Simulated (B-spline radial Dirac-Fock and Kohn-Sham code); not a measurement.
How the levels of nobelium move as electrons are removed

Level of theory: Dirac-Fock (average of configuration) total-energy differences with a finite nucleus, the Breit interaction including its frequency dependence, and self-energy and vacuum-polarisation corrections; a radial atomic solver. Each ion is free and in its tabulated ground configuration. Electron correlation is not included.

Reference: No⁶⁸⁺, [Ar] 3d10 4s2 4p4, with L2 32722.9 eV, M2 11495.3 eV, M4 9277.9 eV, M5 8975.5 eV, N1 5767.3 eV. Shifts from it, in eV (a dash: the subshell is empty, belongs to an open shell averaged over j, or its hole state is left out as unreliable):

```
  ion      configuration      L2      M2      M4      M5      N1
No⁶⁹⁺  [Ar] 3d10 4s2 4p3       –       –  +114.7  +113.8   +84.8
No⁷⁰⁺  [Ar] 3d10 4s2 4p2  +265.0  +227.9  +230.2  +228.3  +170.1
No⁷¹⁺  [Ar] 3d10 4s2 4p1  +399.1  +343.0  +346.4  +343.5  +255.7
No⁷²⁺      [Ar] 3d10 4s2  +534.2  +458.8  +463.3  +459.5  +341.8
No⁷³⁺      [Ar] 3d10 4s1       ?       ?       ?       ?       ?
```

Task: Give the missing shifts for No⁷³⁺.

Result: L2 +673.7, M2 +579.7, M4 +584.6, M5 +579.7, N1 +441.3 (eV).

Values without a named source are computed, but for edge energies of neutral atoms, which are taken from tables.
